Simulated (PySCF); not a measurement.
Species: [closo-1-(vinyl)B6H5]2-, C2H8B6 (charge -2).
Structure used (PBE0-D3(BJ)/def2-SVP), in Å, numbered top down from 1:
```xyz
16
C2H8B6 angstrom
B      0.0986    0.2803   -0.0140
B     -1.3558   -0.2669    0.7610
B      0.0931   -0.0758    1.7022
B     -0.5054   -1.6648    1.3670
B     -0.5067   -1.3228   -0.3348
B      0.9533   -1.1029    0.5919
C      0.4988    1.5609   -0.8391
C      0.4893    1.7765   -2.1718
H      0.8458    2.4300   -0.2463
H      0.1657    0.9892   -2.8665
H      0.7988    2.7318   -2.6285
H     -2.5050    0.1653    0.8375
H      0.3987    0.5664    2.7081
H     -0.8067   -2.6447    2.0497
H     -0.8087   -1.9503   -1.3496
H      2.1118   -1.5062    0.4996
```

The closed-shell ground state was solved at several levels (PySCF, density fitting, gas phase, non-relativistic). Whether so highly charged an anion holds all its electrons in the gas phase wasn't checked; a finite basis holds them in any case. The ion is multiply charged and computed without counter-ions or solvent. The geometry's basis has no diffuse functions, a weakness for an anion. The HOMO energy is positive, so at this level the finite basis confines the outermost electrons. No diffuse functions stand in pcJ-1 and pcSseg-1, which bears on an anion's orbital energies.

```json
{"level": "wB97X-D/pcSseg-1", "basis functions": "176", "HOMO (eV)": "1.26", "LUMO (eV)": "9.79", "gap (eV)": "8.53"}
{"level": "PBE0/pcSseg-1", "basis functions": "176", "HOMO (eV)": "2.94", "LUMO (eV)": "8.09", "gap (eV)": "5.15"}
```

Q: What might B3LYP/pcJ-1 (296 basis functions) give for the same quantities?

A: HOMO 3.18 eV, LUMO 7.91 eV, gap 4.73 eV.

Q: Over all these levels, which gives the widest orbital gap and which the narrowest?

A: wB97X-D/pcSseg-1 (range-separated hybrid) has the widest, 8.53 eV, and B3LYP/pcJ-1 (global hybrid, 20 % exact exchange) the narrowest, 4.73 eV. Functional and basis both differ between the two, so the spread mixes both effects.

One conformer stands for the species.

Wall-clock times with 16 atoms in the input: wB97X-D/pcSseg-1 NMR shielding, 26 s; PBE0/pcSseg-1 NMR shielding, 29 s; B3LYP/pcJ-1 indirect spin-spin coupling, 1.7 min. They ran on one thread of Arm Neoverse V1. This isn't a like-for-like benchmark. The hosts were shared with other jobs.
